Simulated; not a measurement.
Results of a calculation; reference values are marked as such.
Correlation energies from several functionals, in hartree. Species: Yb2+ [Xe] 4f14; Li [He] 2s1; As [Ar] 3d10 4s2 4p3. Code: a radial shooting solver on a logarithmic mesh with Libxc functionals. Model: non-relativistic Kohn-Sham, LDA (Slater exchange, Perdew-Wang correlation), spin-polarised, spherical densities, point nucleus. Every spin shell is full or empty, so the densities are truly spherical. Functionals are evaluated on that one density, not self-consistently.

functional,Yb2+,Li,As
PW92,-7.0467,-0.15016,-2.9269
VWN5,-7.0764,-0.15083,-2.9410
Wigner,-3.6933,-0.10415,-1.6714
Chachiyo,-6.9663,-0.14699,-2.8819
PBE,-4.0940,-0.050761,-1.5570
PW91,-4.4003,-0.056852,-1.6908
AM05,-6.6219,-0.13110,-2.7017
OP (B88),-3.6195,-0.061758,-1.4966
TPSS,-4.0934,-0.048941,-1.5596
SCAN,-4.1509,-0.045990,-1.5698
r2SCAN,-4.1678,-0.046033,-1.5811
Tao-Mo,-3.9975,-0.034351,-1.4850

Run times: 3 timed runs behind this took 0.12 to 0.41 s of wall time each, on one thread (processor not recorded).
